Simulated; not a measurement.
The gradient vanishes at this geometry of H5N, reached from a start meant as NH5, here a trigonal bipyramid with two long axial N–H distances of 1.63 Å (point group D3h).

```xyz
6

N      0.0000     0.0000     0.0000
H      0.0000     0.0000     1.0066
H      0.8718     0.0000    -0.5034
H      0.0000     1.6263     0.0000
H     -0.8718     0.0000    -0.5034
H      0.0000    -1.6263     0.0000
```
Charge 0, spin multiplicity 1.

### Question
A frequency calculation with PBE-D3(BJ)/def2-TZVP, restricted follows. What does it show?

### Answer
First-order saddle, 1131i cm⁻¹. Harmonic wavenumbers (cm⁻¹): 1131i, 780, 780, 924, 924, 1053 (the lowest ones). The lowest imaginary mode moves mainly H4, H6, H2, H3, H5. Stepping along it and relaxing lowers the energy by 94.7 kcal/mol: it ends as a complex of H3N + H2 (closest contact N1···H2 2.5 Å), SMILES N.[H][H], and the point group is then C3v (minimum of the loosely bound pieces). The finite-difference Hessian keeps the D3 coordination weights fixed. At the end point: Distances between the pieces and their soft modes are only loosely converged.
